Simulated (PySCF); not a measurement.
Identify the unknown among the candidates.

All candidates are C6H8N2.

* Rotational structure: rotational constants A, B, C: 5.876, 1.281, 1.164 GHz [GFN2-xTB]
* Triplet: lowest triplet excitation (Tamm–Dancoff): 4.50 eV [TDA CAM-B3LYP/def2-SVPD]
* Dipole: 4.13 D [CAM-B3LYP/def2-SVPD]
* Polarisability: 81.5 au [CAM-B3LYP/def2-SVPD]
* UV, first state: lowest singlet excitation: 6.17 eV (201 nm, f = 0.052) [TDDFT CAM-B3LYP/def2-SVPD]
* UV, strongest line: among the 8 lowest singlet transitions: S7 at 7.33 eV (169 nm, f = 0.070) [TDDFT CAM-B3LYP/def2-SVPD]

Electronic properties: PySCF, gas phase, density fitting. Levels stand in brackets. Isolated species at its GFN2-xTB geometry (one conformer only).

Problem. Which candidate is it?
A. `CCc1cnccn1`
B. `C=Cc1nccn1C`
C. `C=CCn1ccnc1`
D. `CNc1ccncc1`

Solution. C. It is `C=CCn1ccnc1`. Numbering: `[CH2:1]=[CH:2][CH2:3][n:4]1[cH:5][cH:6][n:7][cH:8]1`. Its formula, C6H8N2, gives 4 degrees of unsaturation: 1 ring and 3 π bonds in the structure found (Kekulé form). The optimised geometry has point group C1 and is an asymmetric top.

The others, at the same levels:
- `CCc1cnccn1` fails: its computed lowest singlet excitation is 4.22 eV (294 nm, f = 0.005) (against 6.17 eV), lowest triplet excitation (Tamm–Dancoff) is 3.53 eV (against 4.50 eV) and rotational constant A is 4.797 GHz (against 5.876 GHz).
- `CNc1ccncc1` fails: its computed lowest singlet excitation is 5.19 eV (239 nm, f = 0.019) (against 6.17 eV), lowest triplet excitation (Tamm–Dancoff) is 4.12 eV (against 4.50 eV) and strongest line among the 8 lowest singlet transitions is S8 at 6.95 eV (178 nm, f = 0.473) (against S7 at 7.33 eV).
- `C=Cc1nccn1C` fails: its computed lowest singlet excitation is 4.94 eV (251 nm, f = 0.424) (against 6.17 eV), lowest triplet excitation (Tamm–Dancoff) is 3.14 eV (against 4.50 eV) and static isotropic polarisability is 87.5 au (against 81.5 au).

Each candidate is one conformer, not necessarily the lowest. Dipoles, sizes and rotational constants follow the conformer. The torsions of the flexible species, by atom-mapped SMILES:
- `[CH2:1]=[CH:2][CH2:3][n:4]1[cH:5][cH:6][n:7][cH:8]1`: C1–C2–C3–N4 -124°, C2–C3–N4–C5 -95°
- `[CH3:1][CH2:2][c:3]1[cH:4][n:5][cH:6][cH:7][n:8]1`: C1–C2–C3–C4 85°
- `[CH3:1][NH:2][c:3]1[cH:4][cH:5][n:6][cH:7][cH:8]1`: C1–N2–C3–C4 -168°
- `[CH2:1]=[CH:2][c:3]1[n:4][cH:5][cH:6][n:7]1[CH3:8]`: C1–C2–C3–N4 0°

Run times: 4 timed runs behind this (TDDFT CAM-B3LYP/def2-SVPD; inputs of 16 atoms) needed 52 to 61 s of wall time each, on one thread of Arm Neoverse V2 or Intel Xeon Platinum 8375C (where recorded). Some hosts were shared, so the times are rough.
